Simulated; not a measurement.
The numbers below are computed, except where a source is named.
Species: U VI. Configuration: [Rn] 5f1. Code: a radial shooting solver on a logarithmic mesh with Libxc functionals. Model: Dirac Kohn-Sham, PBE, spin-unpolarised, spherical densities, finite nucleus; open shells fill j = l - 1/2 first; Fermi nuclear charge, rms radius 5.8571 fm.

Normalised radial functions P(r) = r R(r) (large component), r in bohr:

r           6s1/2    6p1/2
0.002359   0.1112   0.0259
0.003634   0.1299   0.0404
0.005643   0.1354   0.0639
0.008762   0.1094   0.0995
0.0136     0.0322   0.1457
0.02096   -0.0918   0.1834
0.03254   -0.1981   0.1634
0.05052   -0.1325   0.0175
0.07845    0.1536  -0.2076
0.1208     0.2659  -0.2040
0.1876    -0.1820   0.2048
0.2913    -0.3246   0.2873
0.4523     0.4361  -0.3776
0.6967     0.2838  -0.3374
1.082     -0.8478   0.6849
1.68      -0.8430   0.8933
2.608     -0.2093   0.3038
4.018     -0.0120   0.0273

6s1/2: eigenvalue -98.422 eV, 5 radial nodes at r = 0.0154, 0.0634, 0.163, 0.359, 0.778 bohr, <r> = 1.42 bohr, 90 % of the charge inside 2.00 bohr. 6p1/2: eigenvalue -79.497 eV, 4 radial nodes at r = 0.0523, 0.155, 0.360, 0.814 bohr, <r> = 1.55 bohr, 90 % of the charge inside 2.20 bohr.

Time and hardware: the calculation behind this took 0.22 s of wall time on one thread (processor not recorded).
